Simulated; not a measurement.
Species: Md. Configuration: [Rn] 5f13 7s2.

All-electron calculation, scalar-relativistic Kohn-Sham, PBE, spin-polarised, spherical densities, finite nucleus; open shells are filled with parallel spins first (spin-orbit coupling, left out, can overturn this in heavy ions); Fermi nuclear charge, rms radius 5.89 fm (estimated from 0.836 A^(1/3) + 0.57 fm). Program: a radial shooting solver on a logarithmic mesh with Libxc functionals.

Energy parts (eV):
| part | energy |
|---|---|
| total | -968954.37 |
| kinetic | 1190496.98 |
| electron-nucleus | -2500240.76 |
| Hartree | 356052.58 |
| exchange-correlation | -15263.17 |

Orbitals (lengths in bohr, moments of r in powers of bohr; <r^-3> diverges for s and p1/2):
| orbital | occ. | eigenvalue (eV) | <r^-3> | <1/r> |
|---|---|---|---|---|
| 1s down | 1 | -146209.6 | - | 146.7 |
| 1s up | 1 | -146209.6 | - | 146.7 |
| 2s up | 1 | -28369.41 | - | 34.66 |
| 2s down | 1 | -28369.41 | - | 34.66 |
| 2p up | 3 | -22697.00 | 71460 | 27.27 |
| 2p down | 3 | -22696.99 | 71460 | 27.27 |
| 3s up | 1 | -7368.122 | - | 12.64 |
| 3s down | 1 | -7367.975 | - | 12.64 |
| 3p up | 3 | -5826.129 | 17990 | 10.60 |
| 3p down | 3 | -5825.971 | 17990 | 10.60 |
| 3d up | 5 | -4676.223 | 1817 | 9.712 |
| 3d down | 5 | -4676.097 | 1817 | 9.713 |
| 4s up | 1 | -1972.947 | - | 5.542 |
| 4s down | 1 | -1972.854 | - | 5.542 |
| 4p up | 3 | -1471.231 | 4968 | 4.740 |
| 4p down | 3 | -1471.155 | 4968 | 4.740 |
| 4d up | 5 | -1033.001 | 465.5 | 4.273 |
| 4d down | 5 | -1032.915 | 465.5 | 4.273 |
| 4f up | 7 | -592.6895 | 107.7 | 3.933 |
| 4f down | 7 | -592.5500 | 107.7 | 3.933 |
| 5s up | 1 | -453.8158 | - | 2.571 |
| 5s down | 1 | -453.3871 | - | 2.572 |
| 5p up | 3 | -292.5224 | 1292 | 2.176 |
| 5p down | 3 | -291.9797 | 1293 | 2.177 |
| 5d up | 5 | -141.8671 | 101.9 | 1.829 |
| 5d down | 5 | -141.2481 | 102.0 | 1.829 |
| 6s up | 1 | -61.9516 | - | 1.083 |
| 6s down | 1 | -61.4340 | - | 1.081 |
| 6p up | 3 | -25.4615 | 184.9 | 0.8159 |
| 6p down | 3 | -25.1143 | 183.1 | 0.8130 |
| 5f up | 7 | -5.7078 | 12.23 | 1.246 |
| 5f down | 6 | -5.1330 | 12.16 | 1.242 |
| 7s up | 1 | -4.0942 | - | 0.3277 |
| 7s down | 1 | -4.0553 | - | 0.3261 |

The highest occupied level is 7s down at -4.055 eV. Summed over all electrons, <r^2> = 86.36 bohr^2, which gives a Langevin (diamagnetic) susceptibility term of -68.4 x 10^-6 cm^3/mol. Spin moment in Bohr magnetons: 1. For comparison, the ionisation energy in NIST's Atomic Spectra Database is 6.6 eV (semi-empirical). In exact Kohn-Sham theory the highest level is minus the ionisation energy, but local and semilocal functionals leave it too shallow, through self-interaction and a potential that decays too fast; potentials with the right tail come closer. The electron density at the nucleus is 1.496e+07 e/bohr^3 (large components only). The density falls to 0.001 e/bohr^3 at r = 4.98 bohr. The spin density at the nucleus is 0.30 e/bohr^3 (1s 0.01, 2s -0.81, 3s -5.83, 4s 5.49, 5s -17.90, 6s 15.72, 7s 3.62).

The run behind this needed 0.34 s on one thread (processor not recorded).
